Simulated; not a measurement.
Task: These are the eigenvalues of the occupied orbitals of an atom or ion with whole-number occupations (Ry). All-electron calculation, Dirac Kohn-Sham, LB94 model potential, spin-unpolarised, spherical densities, finite nucleus; Fermi nuclear charge, rms radius of each element as measured or else 0.836 A^(1/3) + 0.57 fm. Program: a radial shooting solver on a logarithmic mesh with Libxc functionals.

orbital  eigenvalue
1s1/2     -9020.235
2s1/2     -1729.291
2p1/2     -1673.297
2p3/2     -1357.847
3s1/2     -466.4819
3p1/2     -440.2595
3p3/2     -367.1595
3d3/2     -324.8231
3d5/2     -310.1414
4s1/2     -145.9838
4p1/2     -133.9753
4p3/2     -114.6861
4d3/2     -95.30169
4d5/2     -91.75146
4f5/2     -66.30836
4f7/2     -65.34824
5s1/2     -58.05485
5p1/2     -53.12537
5p3/2     -47.82294
5d3/2     -40.23354
5d5/2     -39.33314

Which element is it, and in what charge state? The configuration may be excited. Open shells, if any, fill j = l - 1/2 first.

Result: Z = 94, plutonium, charge +21: Pu21+ in [Xe] 4f14 5d5. The list shows which subshells hold electrons but not how many an open one holds; the 1s level, -4510.1 hartree, gives Z - s = 95.0 by -(Z - s)^2/2, which with screening and relativity narrows Z to a few neighbours, and the depths of the outer levels then fix element, charge and occupations together.

The calculation behind this took 0.17 s on one thread (processor not recorded).
